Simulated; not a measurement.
```yaml
crystal:
  periodic: [false, false, false]
  atoms:
    - {symbol: N, position_ang: [0.084656, 1.758949, -1.597151]}
    - {symbol: C, position_ang: [-0.377231, 0.965990, -0.405479]}
    - {symbol: Al, position_ang: [0.680602, -0.525058, -0.020134]}
    - {symbol: N, position_ang: [0.073739, -1.568515, 1.258163]}
    - {symbol: H, position_ang: [-0.378175, 2.542028, -1.738058]}
    - {symbol: H, position_ang: [-1.467087, 1.282012, -0.217324]}
    - {symbol: H, position_ang: [1.859068, -0.838751, -0.791586]}
    - {symbol: H, position_ang: [0.570741, -2.417557, 1.635893]}
    - {symbol: H, position_ang: [-0.800093, -1.366344, 1.797896]}
basis:
  gaussian: {orbitals: "6-311G**"}
hamiltonian: {xc: {name: SPW92}}
```

```sh
$ dft run in.yaml --threads 2 --pin off --events-out ev --progress --plain --max-ram 4352MiB
```

It prints (some lines left out):

```
Error: <dir> can't be read: No such file or directory (os error 2)
```
